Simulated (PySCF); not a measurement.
Effect of structural changes

Method used: GIAO KT3/pcSseg-1 magnetisability, rotational g tensor and spin-rotation constants, non-relativistic, gas phase (PySCF). Geometry: GFN2-xTB.

Each molecule in one low-energy conformer.

The calculation is non-relativistic, which matters for the atoms heavier than Zn.

Question: How does the isotropic susceptibility change along this series?
- C=[C]([GeH3])CNC=O (C replaced by Ge)
- C=C1CNC(=O)C1 (ring closed by a new C-C bond)
- C/C(=C\Br)CNC=O (H on C replaced by Br)
- C=C(CC#N)CNC=O (H on C replaced by CN)
- C=[C](C)[GeH2][NH]C=O (C replaced by Ge)
- C=C/C=C(\C)CNC=O (H on C replaced by vinyl)

Answer: 
```
             molecule  χ, cgs (10⁻⁶ cm³/mol)  magnetisability anisotropy (10⁻³⁰ J/T²)
   C=[C]([GeH3])CNC=O                  -70.4                                      180
        C=C1CNC(=O)C1                  -52.2                                      213
      C/C(=C\Br)CNC=O                  -86.2                                      168
       C=C(CC#N)CNC=O                  -68.3                                      221
C=[C](C)[GeH2][NH]C=O                  -72.4                                      139
     C=C/C=C(\C)CNC=O                  -74.0                                      217
```
The isotropic susceptibility is lowest for C/C(=C\Br)CNC=O and highest for C=C1CNC(=O)C1.

Time and hardware: 6 timed runs behind this (inputs of 14 to 20 atoms) took 22 to 70 s of wall time each (median 45 s), on one thread of various Arm Neoverse and Intel Xeon processors. The hosts were shared with other jobs, which can slow a run.
